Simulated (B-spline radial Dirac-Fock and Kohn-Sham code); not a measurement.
At³⁺: scattering cross sections and density moments

System: astatine as At³⁺, [Xe] 4f14 5d10 6s2 6p2, inside a Watson sphere of charge -3 and radius 3 Å (a model of the Madelung potential; inside it an electron's potential energy is raised by 14.4 eV).

The computed values come from a radial finite-basis atomic code: Dirac-Fock orbitals of the configuration average with a finite nucleus.

| Quantity | Value |
| --- | --- |
| Sum of ⟨r⟩ | 42.67 bohr |
| Sum of ⟨r²⟩ | 47.00 bohr² |
| Sum of ⟨1/r⟩ | 684.35 per bohr |
| Langevin diamagnetic susceptibility | -37.2 × 10⁻⁶ cm³/mol |
| Lamb shielding (α²/3)Σ⟨1/r⟩ | 12150 ppm |

Coherent scattering is the Thomson cross section weighted by f₀², without anomalous dispersion; incoherent scattering is Klein-Nishina weighted by S. The Lamb formula is the non-relativistic shielding expression. Electron correlation is left out.

| hν (keV) | coherent (b) | incoherent (b) | incoherent per electron (b) |
| --- | --- | --- | --- |
| 1 | 4356 | 0.7537 | 0.00919 |
| 2 | 4060 | 2.437 | 0.0297 |
| 8.0478 | 2200 | 11.92 | 0.145 |
| 10 | 1841 | 14.35 | 0.175 |
| 20 | 877.0 | 22.65 | 0.276 |
| 50 | 247.2 | 31.96 | 0.390 |
| 200 | 23.80 | 30.68 | 0.374 |
| 500 | 4.370 | 23.08 | 0.281 |

Incoherent scattering overtakes coherent scattering between 50 and 200 keV.
